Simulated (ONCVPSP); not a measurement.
## samarium (Sm): ONCV pseudisation with PW91, scalar-relativistic reference atom.

samarium (Sm), optimised norm-conserving Vanderbilt (ONCV), made with ONCVPSP 4.0.1 (PW91, scalar-relativistic). Core [Kr] 4d10, reference 4f6 5s2 5p6 6s1 (charge +1). Waves: 5s+6s: rc 2.25 bohr, ncon 3, nbas 7, qcut 4.5 1/bohr, 2 projectors; 5p: rc 1.85 bohr, ncon 3, nbas 7, qcut 5 1/bohr, 2 projectors, debl 3.2 Ha; d scattering state at 0.11 Ha: rc 1.90 bohr, ncon 4, nbas 7, qcut 4.7 1/bohr, 2 projectors, debl 3.1 Ha; 4f: rc 1.25 bohr, ncon 3, nbas 7, qcut 13.7 1/bohr, 2 projectors, debl 3.5 Ha. Local part: polynomial inside 1.05 bohr (lpopt 5, dvloc0 -1 Ha). Core correction: none.

In the d channel the program set the typed energies aside and used 0.050, 3.150 Ha.

All-electron outer shells of the reference configuration (PW91, scalar-relativistic, ld1.x):

| shell | level (eV) | outermost node (bohr) | outermost maximum (bohr) |
| --- | --- | --- | --- |
| 5s | -49.49 | 0.69 | 1.27 |
| 5p | -29.43 | 0.73 | 1.43 |
| 4f | -8.63 | – | 0.61 |
| 6s | -8.44 | 1.69 | 3.44 |

Calculated quality:

```json
{
  "Cutoffs needed": "78 Ha and 85 Ha (the cutoffs (Ha) at which the residual kinetic energy of the hardest occupied pseudo-wave falls to 1 and 0.1 mHa per electron)",
  "Ghost test": "ghosts flagged at negative energy: s at -140.6 eV; GHOST(+) flagged for p at 75.1 eV, d at 204.8 eV; a true bound ghost makes a file unfit for plane-wave use",
  "Configuration tests": "tests left out (the all-electron energies of this program are off by 10 to 40 meV for near-neutral 4f atoms)"
}
```

Generation and tests took about 5.5 s on one core of a shared server CPU.
